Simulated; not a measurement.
A set of 12 reactions (ligand exchange), with CCSD(T)/CBS values in kJ/mol:

```
                                                                   reaction      ΔE
`[AlH2][O][GaH][CH]=S` + `C/C=C/N` → `C/C=C\[NH][AlH2]` + `[OH][GaH][CH]=S`    47.4
                      `OCC[SiH3]` + `N=C=C(O)F` → `OC(F)=C=N[SiH3]` + `CCO`   -56.4
                      `BN(CC)[Si](C)(C)C` + `NN` → `C[Si](C)(C)NN` + `BNCC`    -2.6
     `FC(F)[O][GaH2]` + `[CH3][AlH][SH]` → `[CH3][AlH][S][GaH2]` + `OC(F)F`   -31.1
     `[NH2][Y]([NH2])[O][SiH3]` + CH₃OH → `C[O][Y]([NH2])[NH2]` + `O[SiH3]`    27.9
        `[CH3][AlH][GeH2][NH2]` + `FCS` → `[CH3][AlH][S]CF` + `[NH2][GeH3]`  -100.8
                            `Cl[Si]1(Cl)CC1` + HBr → `Cl[Si]1(Br)CC1` + HCl    -0.2
                 `BC(F)OC` + `[CH3][GaH][NH2]` → `B[NH][GaH][CH3]` + `COCF`  -155.1
         `COC(=O)[SiH3]` + `[OH][GaH][SH]` → `[OH][GaH][S][SiH3]` + `COC=O`   -78.4
              `CB[BH][GaH2]` + `[SH][GeH3]` → `CB[S][GeH3]` + `[BH2][GaH2]`   -80.3
                `[CH3][SnH]([F])[SeH]` + HCl → `[CH3][SnH]([F])[Cl]` + H₂Se   -10.9
               `O[Si@H](Cl)[Si@H](F)Cl` + H₂S → `O[SiH](S)Cl` + `F[SiH2]Cl`   -80.4
```

Calculated with an electronic-structure code (gas phase, PBE0-D4/def2-TZVP geometries, no zero-point term in ΔE). CCSD(T)/CBS is the MP2 limit (def2-TZVPP, def2-QZVPP) plus CCSD(T) − MP2 in def2-TZVPP, frozen cores. This one scheme is used for every species. Double bonds are as drawn, so ΔE can hold a change between cis and trans. DFT in def2-TZVPP. B3LYP here is the variant with VWN-RPA as its local correlation; programs differ in this. Elements past krypton have def2 core potentials. For Br, Ga, Ge, Se, Sn, Y outer-core shells are correlated without core-valence functions, which leaves a few kJ/mol of doubt a bond. Scalar relativity is left out up to krypton. Each species was taken in one conformer, which may not be the lowest. Close contacts that the SMILES don't draw, and that count in the energies: Ga···F 2.23 Å in `FC(F)[O][GaH2]`.

Question: Give the mean, mean absolute and largest difference (level minus CCSD(T)/CBS, kJ/mol) for: B3LYP-D4, ωB97M-V, B2PLYP, PBE, r2SCAN, PBE0, B3LYP, HF/def2-TZVPP, MP2/def2-TZVPP, CCSD/def2-TZVPP, CCSD(T)/def2-TZVPP, MP2/def2-QZVPP, SCS-MP2/def2-QZVPP, MP2/CBS(def2). (Best estimate.)

Answer: Computed: 
```csv
level,mean,mean absolute,largest
B3LYP-D4,1.1,4.3,8.3
ωB97M-V,0.2,2.9,6.6
B2PLYP,-0.8,4.4,-11.1
PBE,2.2,7.0,-16.1
r2SCAN,0.5,3.9,10.2
PBE0,0.1,4.6,-13.8
B3LYP,0.5,6.8,-19.7
HF/def2-TZVPP,-3.7,8.5,19.5
MP2/def2-TZVPP,-3.0,4.2,-9.0
CCSD/def2-TZVPP,0.5,2.2,5.0
CCSD(T)/def2-TZVPP,0.5,1.9,6.5
MP2/def2-QZVPP,-3.3,4.0,-9.2
SCS-MP2/def2-QZVPP,-2.3,3.8,-7.4
MP2/CBS(def2),-3.6,4.3,-9.4
```

The largest T1 diagnostic in the set is 0.016, for `[OH][GaH][CH]=S` (customary mark 0.02).

CCSD(T)/CBS is a level of theory with its own doubt, and the functionals carry their triple-zeta basis error, so these figures describe this set and don't rank the functionals.

Wall-clock times of runs on species here (2 to 24 atoms): PBE0-D4/def2-TZVPP single point (47 runs), 0.2 to 8.5 s each on 2 to 8 threads, plus one NVIDIA H100 GPU for one of the runs; B97M-V/def2-TZVPP single point (42 runs), 0.55 to 22 s each on 2 to 8 threads, plus one NVIDIA H100 GPU for one of the runs; wB97M-V/def2-TZVPP single point (47 runs), 0.7 to 37 s each on 2 to 8 threads, plus one NVIDIA H100 GPU for one of the runs; MP2/def2-QZVPP single point (38 runs), 4.3 to 82 s each on 2 to 4 threads, plus one NVIDIA H100 GPU for one of the runs; PBE0-D4/def2-TZVP relaxation (47 runs), 0.6 s to 3.3 min each on 2 to 8 threads, plus one NVIDIA H100 GPU for one of the runs; PBE0-D4/def2-TZVP vibrational analysis (40 runs), 1.5 s to 7 min each on 2 to 4 threads. They ran on various AMD EPYC, Arm Neoverse and Intel Xeon processors (where recorded). Some hosts and some GPUs were shared, and the program was a development build.
